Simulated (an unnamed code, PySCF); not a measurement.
1,1-difluoro-2-methylprop-1-ene (C₄H₆F₂), SMILES CC(C)=C(F)F. Atoms are numbered in the order given.

```xyz
12

C      1.3773    -1.3097     0.0709
C      0.0695    -0.6144    -0.1449
C     -1.0696    -1.4015    -0.7138
C     -0.0771     0.6722     0.1618
F     -1.1865     1.3656     0.0072
F      0.8656     1.4426     0.6651
H      1.2544    -2.1636     0.7583
H      2.1399    -0.6407     0.4897
H      1.7621    -1.7175    -0.8790
H     -1.9772    -0.7954    -0.8291
H     -0.8028    -1.8123    -1.7021
H     -1.3101    -2.2606    -0.0653
```
Charge 0, spin multiplicity 1.

Geometry optimised at PBE0-D3(BJ)/def2-SVP.

Two levels are set side by side: PBE-D3(BJ)/def2-SVP (unnamed code) and PBE0-D3(BJ)/def2-SVP (unnamed code). Each level has its own optimised geometry; the coordinates shown are those of the second. Frequencies come from the Hessian of PySCF at each geometry. Differences are taken from unrounded values.

```
quantity                            PBE0-D3(BJ)
----------------------------------  -----------
mean bond length (Å)                      1.233
bond C1–C2 (Å)                            1.497
bond C2–C3 (Å)                            1.497
bond C2–C4 (Å)                            1.331
bond C4–F5 (Å)                            1.317
bond C4–F6 (Å)                            1.317
bond C1–H7 (Å)                            1.103
bond C1–H8 (Å)                            1.097
bond C1–H9 (Å)                            1.103
bond C3–H10 (Å)                           1.097
bond C3–H11 (Å)                           1.103
bond C3–H12 (Å)                           1.103
highest harmonic wavenumber (cm⁻¹)         3181
mean harmonic wavenumber (cm⁻¹)            1365
zero-point energy (kcal/mol)              58.56
```

**Question.** What does PBE-D3(BJ) give, and how far is it from PBE0-D3(BJ)? (An estimate is asked for; the answer gives what the named calculation found.)

**Answer.** 
```json
[
 {"quantity": "mean bond length (Å)", "PBE-D3(BJ)": "1.243", "PBE-D3(BJ) minus PBE0-D3(BJ)": "0.010"},
 {"quantity": "bond C1–C2 (Å)", "PBE-D3(BJ)": "1.504", "PBE-D3(BJ) minus PBE0-D3(BJ)": "0.007"},
 {"quantity": "bond C2–C3 (Å)", "PBE-D3(BJ)": "1.504", "PBE-D3(BJ) minus PBE0-D3(BJ)": "0.007"},
 {"quantity": "bond C2–C4 (Å)", "PBE-D3(BJ)": "1.344", "PBE-D3(BJ) minus PBE0-D3(BJ)": "0.013"},
 {"quantity": "bond C4–F5 (Å)", "PBE-D3(BJ)": "1.333", "PBE-D3(BJ) minus PBE0-D3(BJ)": "0.016"},
 {"quantity": "bond C4–F6 (Å)", "PBE-D3(BJ)": "1.333", "PBE-D3(BJ) minus PBE0-D3(BJ)": "0.016"},
 {"quantity": "bond C1–H7 (Å)", "PBE-D3(BJ)": "1.112", "PBE-D3(BJ) minus PBE0-D3(BJ)": "0.009"},
 {"quantity": "bond C1–H8 (Å)", "PBE-D3(BJ)": "1.106", "PBE-D3(BJ) minus PBE0-D3(BJ)": "0.008"},
 {"quantity": "bond C1–H9 (Å)", "PBE-D3(BJ)": "1.112", "PBE-D3(BJ) minus PBE0-D3(BJ)": "0.009"},
 {"quantity": "bond C3–H10 (Å)", "PBE-D3(BJ)": "1.106", "PBE-D3(BJ) minus PBE0-D3(BJ)": "0.008"},
 {"quantity": "bond C3–H11 (Å)", "PBE-D3(BJ)": "1.112", "PBE-D3(BJ) minus PBE0-D3(BJ)": "0.009"},
 {"quantity": "bond C3–H12 (Å)", "PBE-D3(BJ)": "1.112", "PBE-D3(BJ) minus PBE0-D3(BJ)": "0.009"},
 {"quantity": "highest harmonic wavenumber (cm⁻¹)", "PBE-D3(BJ)": "3089", "PBE-D3(BJ) minus PBE0-D3(BJ)": "-92"},
 {"quantity": "mean harmonic wavenumber (cm⁻¹)", "PBE-D3(BJ)": "1318", "PBE-D3(BJ) minus PBE0-D3(BJ)": "-48"},
 {"quantity": "zero-point energy (kcal/mol)", "PBE-D3(BJ)": "56.51", "PBE-D3(BJ) minus PBE0-D3(BJ)": "-2.05"}
]
```

Exact exchange shortens and stiffens bonds; PBE has none. Differences between two approximate levels are no errors against the true value.
